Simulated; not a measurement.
Two structures of CH7BO3, closed shell, reached by relaxing down either side of one saddle point (PBE0-D4/def2-TZVP). Energies are electronic, without zero-point energy. Program: an electronic-structure code. Basis: def2-TZVPP and def2-QZVPP. Cores are frozen in the correlated methods. Extrapolation: Hartree–Fock as exp(−7.88 √X), correlation as X^−2.97. First:

B1  (-0.684, -0.657, -0.122)
C2  (0.616, -0.878, 0.724)
O3  (-1.578, -1.637, -0.449)
O4  (-0.988, 0.607, -0.559)
H5  (1.195, 2.956, 0.096)
O6  (1.294, 2.384, -0.667)
H7  (0.388, -0.746, 1.788)
H8  (1.386, -0.147, 0.470)
H9  (1.034, -1.882, 0.610)
H10  (-1.327, -2.505, -0.130)
H11  (-1.810, 0.632, -1.059)
H12  (0.474, 1.874, -0.703)
(Å)

Second:

B1  (-0.955, 0.455, -0.972)
C2  (1.338, -0.638, 1.361)
O3  (-1.092, -0.821, -1.438)
O4  (-1.763, 0.905, 0.034)
H5  (1.852, -0.079, 0.579)
O6  (-0.015, 1.284, -1.515)
H7  (0.610, 0.010, 1.849)
H8  (2.063, -0.990, 2.095)
H9  (0.824, -1.490, 0.918)
H10  (-0.468, -1.019, -2.140)
H11  (-2.379, 0.232, 0.332)
H12  (-0.015, 2.151, -1.103)
(Å)

(1) Which bonds change from the first to the second?

(2) Give the saddle point's structure and its height above each. (To be estimated.)

T1 diagnostic: at most 0.012.

## Answers

(1) CH₅BO₂ ([CH3][B]([OH])[OH]) + H₂O → BH₃O₃ ([OH][B]([OH])[OH]) + CH₄; bonds formed: B1–O6, C2–H5; bonds broken: B1–C2, H5–O6.

(2) The calculation gives: 1.933 eV above the first and 3.011 eV above the second (CCSD(T) at an estimated basis limit (MP2 extrapolated from triple and quadruple zeta, plus CCSD(T) − MP2 in triple zeta)).
B1  (-0.437, 0.036, -0.325)
C2  (0.773, -0.465, 0.954)
O3  (-0.725, -1.012, -1.193)
O4  (-1.519, 0.654, 0.307)
H5  (0.896, 0.601, 0.035)
O6  (0.519, 1.141, -0.972)
H7  (1.067, 0.194, 1.778)
H8  (1.631, -1.060, 0.634)
H9  (0.033, -1.147, 1.374)
H10  (-0.009, -1.222, -1.793)
H11  (-2.345, 0.279, -0.004)
H12  (0.117, 2.000, -0.795)
(Å)

The step is the kind of ligand exchange by which a precursor binds to a hydroxyl group, or is hydrolysed, in atomic layer deposition of oxides.

Labels in which every atom is bracketed show which atoms are joined, not bond orders.

For scale, one of the runs: CCSD(T)/def2-TZVPP, 253 basis functions, launched by `dft run in.yaml --threads 8 --pin off --events-out ev --progress --plain --max-ram 19148MiB`. Hardware: 8 CPU threads of an Arm Neoverse V2, shared host. Wall time 96 s; peak host memory 6.1 GiB.
